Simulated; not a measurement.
All-electron atom: Mc I in [Rn] 5f14 6d10 7s2 7p3 (a chosen configuration; the ground configuration is not known).

All-electron calculation, Dirac Kohn-Sham, BLYP, spin-unpolarised, spherical densities, point nucleus; open shells fill j = l - 1/2 first. Program: a radial shooting solver on a logarithmic mesh with Libxc functionals.

Energy parts (eV):
| part | energy |
|---|---|
| total | -1393915.13 |
| kinetic | 2131939.59 |
| electron-nucleus | -3995333.92 |
| Hartree | 489898.28 |
| exchange-correlation | -20419.09 |

Orbitals (lengths in bohr, moments of r in powers of bohr; r(max) is where P^2 peaks):
orbital  occ.  eigenvalue (eV)    r(max)      <r^2>
1s1/2       2        -208214.7  0.004770  0.0001248
2s1/2       2        -42919.23   0.03245   0.001769
2p1/2       2        -41556.91   0.02079   0.001134
2p3/2       4        -28794.54   0.03350   0.002289
3s1/2       2        -11561.71   0.09428    0.01185
3p1/2       2        -10970.24   0.08579    0.01037
3p3/2       4        -7865.562    0.1103    0.01639
3d3/2       4        -7067.908   0.08316    0.01195
3d5/2       6        -6562.465   0.08900    0.01345
4s1/2       2        -3348.744    0.2094    0.05340
4p1/2       2        -3071.872    0.2043    0.05193
4p3/2       4        -2179.219    0.2489    0.07598
4d3/2       4        -1788.866    0.2349    0.07174
4d5/2       6        -1650.853    0.2460    0.07840
4f5/2       6        -1139.620    0.2002    0.06648
4f7/2       8        -1098.658    0.2049    0.06937
5s1/2       2        -894.7902    0.4162     0.2047
5p1/2       2        -772.4841    0.4203     0.2126
5p3/2       4        -511.7553    0.5032     0.3065
5d3/2       4        -345.4711    0.5177     0.3415
5d5/2       6        -309.7411    0.5401     0.3733
5f5/2       6        -111.8837    0.5730     0.4900
5f7/2       8        -103.9600    0.5849     0.5133
6s1/2       2        -174.9904    0.8152     0.8221
6p1/2       2        -129.9779    0.8539     0.9321
6p3/2       4         -71.8855     1.045      1.448
6d3/2       4         -22.1689     1.219      2.331
6d5/2       6         -17.2955     1.292      2.705
7s1/2       2         -16.9063     1.811      4.844
7p1/2       2          -7.2616     2.109      7.603
7p3/2       1          -2.5203     3.000      17.68

The highest occupied level is 7p3/2 at -2.520 eV. The density falls to 0.001 e/bohr^3 at r = 4.71 bohr. Summed over all electrons, <r^2> = 92.63 bohr^2, which gives a Langevin (diamagnetic) susceptibility term of -73.4 x 10^-6 cm^3/mol.

The run behind this took 0.24 s on one thread of Arm Neoverse V2. The host was shared with other jobs.
